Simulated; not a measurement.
The nobelium ion No+, 101 electrons, occupied as [Rn] 5f12 6d2 7s1 (not the ground configuration). All-electron calculation, Dirac Kohn-Sham, PBE, spin-unpolarised, spherical densities, finite nucleus; open shells fill j = l - 1/2 first; Fermi nuclear charge, rms radius 5.9 fm (estimated from 0.836 A^(1/3) + 0.57 fm). Program: a radial shooting solver on a logarithmic mesh with Libxc functionals.

Unscreened Slater integrals over Kohn-Sham orbitals (eV). Large and small components are both included. Empty in this configuration: 6d5/2.

| integral | value |
|---|---|
| F0(6d3/2,6d3/2) | 10.023 |
| F2(6d3/2,6d3/2) | 5.1536 |
| F0(6d3/2,7s1/2) | 8.5047 |
| G2(6d3/2,7s1/2) | 3.2784 |
| F0(6d3/2,5f7/2) | 12.763 |
| F2(6d3/2,5f7/2) | 3.7413 |
| G3(6d3/2,5f7/2) | 1.4486 |
| G5(6d3/2,5f7/2) | 1.0948 |
| F0(6d3/2,5f5/2) | 12.808 |
| F2(6d3/2,5f5/2) | 3.6379 |
| G1(6d3/2,5f5/2) | 1.7356 |
| G3(6d3/2,5f5/2) | 1.3399 |
| F0(6d3/2,6d5/2) | 9.6545 |
| F2(6d3/2,6d5/2) | 4.9392 |
| G2(6d3/2,6d5/2) | 4.9222 |
| G4(6d3/2,6d5/2) | 3.2141 |
| F0(7s1/2,7s1/2) | 7.7047 |
| F0(7s1/2,5f7/2) | 9.7909 |
| G3(7s1/2,5f7/2) | 0.48547 |
| F0(7s1/2,5f5/2) | 9.8135 |
| G3(7s1/2,5f5/2) | 0.45744 |
| F0(7s1/2,6d5/2) | 8.3035 |
| G2(7s1/2,6d5/2) | 3.4984 |
| F0(5f7/2,5f7/2) | 24.616 |
| F2(5f7/2,5f7/2) | 12.218 |
| F4(5f7/2,5f7/2) | 7.9946 |
| F6(5f7/2,5f7/2) | 5.8791 |
| F0(5f7/2,5f5/2) | 24.978 |
| F2(5f7/2,5f5/2) | 12.407 |
| F4(5f7/2,5f5/2) | 8.1244 |
| G2(5f7/2,5f5/2) | 12.383 |
| G4(5f7/2,5f5/2) | 8.1116 |
| G6(5f7/2,5f5/2) | 5.9682 |
| F0(5f7/2,6d5/2) | 11.979 |
| F2(5f7/2,6d5/2) | 3.2610 |
| F4(5f7/2,6d5/2) | 1.6003 |
| G1(5f7/2,6d5/2) | 1.5210 |
| G3(5f7/2,6d5/2) | 1.1738 |
| G5(5f7/2,6d5/2) | 0.89257 |
| F0(5f5/2,5f5/2) | 25.355 |
| F2(5f5/2,5f5/2) | 12.616 |
| F4(5f5/2,5f5/2) | 8.2703 |
| F0(5f5/2,6d5/2) | 12.017 |
| F2(5f5/2,6d5/2) | 3.1639 |
| F4(5f5/2,6d5/2) | 1.5266 |
| G1(5f5/2,6d5/2) | 1.3678 |
| G3(5f5/2,6d5/2) | 1.0803 |
| G5(5f5/2,6d5/2) | 0.82797 |
| F0(6d5/2,6d5/2) | 9.3263 |
| F2(6d5/2,6d5/2) | 4.7791 |
| F4(6d5/2,6d5/2) | 3.1157 |

The calculation behind this took 0.18 s of wall time on one thread (processor not recorded).
